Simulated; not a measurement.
# Nudged elastic band run: C2H9AsGeSi

The input (input.yaml):

```yaml
crystal:
  periodic: [false, false, false]
  atoms:
    - { symbol: C, position_ang: [-1.829105, 0.892702, -0.934228] }
    - { symbol: As, position_ang: [-1.539489, -0.366093, 0.586385] }
    - { symbol: Si, position_ang: [0.312048, -1.586493, -0.352286] }
    - { symbol: C, position_ang: [1.653812, -0.346141, 0.190426] }
    - { symbol: Ge, position_ang: [0.517838, 0.676727, 1.468791] }
    - { symbol: H, position_ang: [-0.913139, 1.224624, -1.422085] }
    - { symbol: H, position_ang: [-2.458228, 0.39591, -1.672374] }
    - { symbol: H, position_ang: [-2.362633, 1.765868, -0.560166] }
    - { symbol: H, position_ang: [0.225517, -1.817046, -1.815694] }
    - { symbol: H, position_ang: [0.475799, -2.892739, 0.330459] }
    - { symbol: H, position_ang: [1.949206, 0.304371, -0.636782] }
    - { symbol: H, position_ang: [2.56075, -0.781177, 0.613335] }
    - { symbol: H, position_ang: [0.596087, 2.201112, 1.303525] }
    - { symbol: H, position_ang: [0.798336, 0.299274, 2.929293] }
basis:
  gaussian: { orbitals: def2-SVP }
hamiltonian:
  xc: hf
neb:
  order_check: false
  images: 9
  f_tol: 0.05
  max_iterations: 35
  initial_path: idpp
  final_atoms:
    - { symbol: C, position_ang: [-1.82682542, 0.84477809, -0.97624526] }
    - { symbol: As, position_ang: [-1.54388962, -0.4477596, 0.51755587] }
    - { symbol: Si, position_ang: [0.39096753, -1.56117098, -0.3852182] }
    - { symbol: C, position_ang: [1.65602264, -0.27892799, 0.23896338] }
    - { symbol: Ge, position_ang: [0.43377224, 0.64958635, 1.50922528] }
    - { symbol: H, position_ang: [-2.40607567, 0.34551779, -1.75250146] }
    - { symbol: H, position_ang: [-2.40992781, 1.68424486, -0.5989757] }
    - { symbol: H, position_ang: [-0.90703657, 1.22738001, -1.41777134] }
    - { symbol: H, position_ang: [0.36416892, -1.75284406, -1.85656418] }
    - { symbol: H, position_ang: [0.59085611, -2.87800138, 0.26679825] }
    - { symbol: H, position_ang: [1.9449282, 0.41036258, -0.55897546] }
    - { symbol: H, position_ang: [2.57008162, -0.68435204, 0.67710157] }
    - { symbol: H, position_ang: [0.4522702, 2.1811995, 1.40012304] }
    - { symbol: H, position_ang: [0.67748663, 0.23088587, 2.9650832] }
```

Command:

```bash
$ dft run input.yaml --threads 2 --pin off --max-ram 3072MiB --backend cpu --events-out ev --progress --plain --runs-dir out
```

Output, in part (warnings, iteration lines, the closing report on the highest movable image, with atoms numbered from 0):

```
NEB end point (image 0): max|allowed force component| = 8.828e-3 eV/Å (the criterion of neb.relax_end_points is 1.000e-2)
NEB end point (image 10): max|allowed force component| = 1.494e-2 eV/Å (the criterion of neb.relax_end_points is 1.000e-2)
NEB iter   1: max|band force component| = 6.627e-1 eV/Å  barrier→ = 0.1276 eV  barrier← = 0.1276 eV  Δτ_max = 0.1804 Å  (385 SCF iters)
NEB iter   2: max|band force component| = 6.366e-1 eV/Å  barrier→ = 0.1119 eV  barrier← = 0.1120 eV  Δτ_max = 0.0936 Å  (282 SCF iters)
NEB iter   3: max|band force component| = 8.266e-2 eV/Å  barrier→ = 0.0697 eV  barrier← = 0.0697 eV  CI = image 5  Δτ_max = 0.0232 Å  (296 SCF iters)
NEB iter   4: max|band force component| = 3.856e-2 eV/Å  barrier→ = 0.0681 eV  barrier← = 0.0681 eV  CI = image 5  Δτ_max = 0.0000 Å  (594 SCF iters)
Total energy: -127316.40347795 eV, -4678.7915296569 hartree
Atom 0 at    -1.827120     0.657994    -1.182153 Å, force     0.008444     0.037055    -0.031684 eV/Å
Atom 1 at    -1.511339    -0.653225     0.302661 Å, force     0.008028     0.000071    -0.002655 eV/Å
Atom 2 at     0.648662    -1.476380    -0.371966 Å, force     0.006541    -0.009901    -0.026807 eV/Å
Atom 3 at     1.657943    -0.077904     0.436252 Å, force     0.021373    -0.017945     0.017499 eV/Å
Atom 4 at     0.181209     0.618449     1.576052 Å, force    -0.001858     0.027467     0.007472 eV/Å
Atom 5 at    -1.259706     0.407980    -2.077683 Å, force    -0.005176    -0.038706     0.012773 eV/Å
Atom 6 at    -2.887566     0.621828    -1.428524 Å, force     0.014622    -0.002197     0.004797 eV/Å
Atom 7 at    -1.579464     1.677808    -0.891070 Å, force    -0.010396    -0.013503     0.037389 eV/Å
Atom 8 at     0.826020    -1.618203    -1.838683 Å, force    -0.002754     0.006695    -0.001175 eV/Å
Atom 9 at     0.929868    -2.782143     0.273204 Å, force    -0.010914     0.005578     0.002353 eV/Å
Atom 10 at     1.933220     0.682032    -0.300098 Å, force    -0.012898     0.003801    -0.004808 eV/Å
Atom 11 at     2.565372    -0.379683     0.962469 Å, force    -0.005892     0.003040    -0.002303 eV/Å
Atom 12 at     0.011685     2.143955     1.535733 Å, force    -0.001080     0.002510    -0.005964 eV/Å
Atom 13 at     0.298015     0.148391     3.032405 Å, force    -0.008041    -0.003963    -0.006888 eV/Å
Dipole moment:     0.249744     0.223051    -0.141943 e Å
```

The run converged. A vibrational analysis at the climbing image gives one clearly imaginary mode, 160i cm⁻¹: a first-order saddle point.

Final band (atoms are numbered from 1 in the order of the input):

| image | path coordinate (Å) | energy (kcal/mol) | dihedral H8–C1–As2–Ge5 (°) |
| --- | --- | --- | --- |
| 0 | 0.00 | 0.0 | -84 |
| 1 | 0.36 | 0.2 | -72 |
| 2 | 0.72 | 0.6 | -61 |
| 3 | 1.07 | 1.0 | -49 |
| 4 | 1.43 | 1.4 | -37 |
| 5 | 1.79 | 1.6 | -24 |
| 6 | 2.15 | 1.4 | -12 |
| 7 | 2.51 | 1.0 | 0 |
| 8 | 2.87 | 0.5 | 13 |
| 9 | 3.23 | 0.2 | 25 |
| 10 | 3.59 | 0.0 | 37 |

Time of the run: 3.9 min on 2 threads of Arm Neoverse V1 (shared host), peak memory 0.53 GiB.
